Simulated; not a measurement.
Results of a calculation; reference values are marked as such.
At IX, 77 electrons, occupied as [Xe] 4f14 5d9. Code: a radial shooting solver on a logarithmic mesh with Libxc functionals. Model: Dirac Kohn-Sham, PBE, spin-unpolarised, spherical densities, finite nucleus; open shells fill j = l - 1/2 first; Fermi nuclear charge, rms radius 5.5391 fm.

Unscreened Slater integrals over Kohn-Sham orbitals (hartree). Large and small components are both included.

F0(5d5/2,5d5/2): 0.83710
F2(5d5/2,5d5/2): 0.44675
F4(5d5/2,5d5/2): 0.30343
F0(5d5/2,5d3/2): 0.84788
F2(5d5/2,5d3/2): 0.45190
G2(5d5/2,5d3/2): 0.45102
G4(5d5/2,5d3/2): 0.30637
F0(5d5/2,5p3/2): 0.90248
F2(5d5/2,5p3/2): 0.47285
G1(5d5/2,5p3/2): 0.58922
G3(5d5/2,5p3/2): 0.37099
F0(5d5/2,5p1/2): 0.93223
G3(5d5/2,5p1/2): 0.34372
F0(5d3/2,5d3/2): 0.85924
F2(5d3/2,5d3/2): 0.45806
F0(5d3/2,5p3/2): 0.91686
F2(5d3/2,5p3/2): 0.48400
G1(5d3/2,5p3/2): 0.60959
G3(5d3/2,5p3/2): 0.38395
F0(5d3/2,5p1/2): 0.94870
G1(5d3/2,5p1/2): 0.57594
F0(5p3/2,5p3/2): 0.99075
F2(5p3/2,5p3/2): 0.53654
F0(5p3/2,5p1/2): 1.0338
G2(5p3/2,5p1/2): 0.53890
F0(5p1/2,5p1/2): 1.0859

The calculation behind this needed 0.16 s of wall time on one thread (processor not recorded).
